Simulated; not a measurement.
All-electron atom: Pd III in [Ar] 3d10 4s2 4p5.75 4d8 5d0.25 (fractional occupations, a model configuration). Calculated with a radial shooting solver on a logarithmic mesh with Libxc functionals: Dirac Kohn-Sham, AM05, spin-unpolarised, spherical densities, finite nucleus; open shells fill j = l - 1/2 first; Fermi nuclear charge, rms radius 4.5318 fm.

Unscreened Slater integrals over Kohn-Sham orbitals (eV). Large and small components are both included. Empty in this configuration: 5s1/2.

F0(5d3/2,5d3/2): 5.0060
F2(5d3/2,5d3/2): 2.6987
F0(5d3/2,4d5/2): 6.4816
F2(5d3/2,4d5/2): 1.1369
G2(5d3/2,4d5/2): 0.35228
G4(5d3/2,4d5/2): 0.27601
F0(5d3/2,4d3/2): 6.4873
F2(5d3/2,4d3/2): 1.1246
G0(5d3/2,4d3/2): 0.31261
G2(5d3/2,4d3/2): 0.35189
F0(5d3/2,4p3/2): 6.6038
F2(5d3/2,4p3/2): 0.89552
G1(5d3/2,4p3/2): 0.48538
G3(5d3/2,4p3/2): 0.33589
F0(5d3/2,5s1/2): 6.0817
G2(5d3/2,5s1/2): 1.2935
F0(4d5/2,4d5/2): 18.186
F2(4d5/2,4d5/2): 9.0524
F4(4d5/2,4d5/2): 5.9107
F0(4d5/2,4d3/2): 18.288
F2(4d5/2,4d3/2): 9.1029
G2(4d5/2,4d3/2): 9.0985
G4(4d5/2,4d3/2): 5.9419
F0(4d5/2,4p3/2): 20.381
F2(4d5/2,4p3/2): 10.028
G1(4d5/2,4p3/2): 12.616
G3(4d5/2,4p3/2): 7.7013
F0(4d5/2,5s1/2): 11.581
G2(4d5/2,5s1/2): 2.0445
F0(4d3/2,4d3/2): 18.391
F2(4d3/2,4d3/2): 9.1559
F0(4d3/2,4p3/2): 20.525
F2(4d3/2,4p3/2): 10.133
G1(4d3/2,4p3/2): 12.778
G3(4d3/2,4p3/2): 7.8043
F0(4d3/2,5s1/2): 11.603
G2(4d3/2,5s1/2): 1.9893
F0(4p3/2,4p3/2): 23.550
F2(4p3/2,4p3/2): 12.333
F0(4p3/2,5s1/2): 12.018
G1(4p3/2,5s1/2): 0.85785
F0(5s1/2,5s1/2): 9.6071

Cost: the run behind this took 0.15 s of wall time on one thread (processor not recorded).
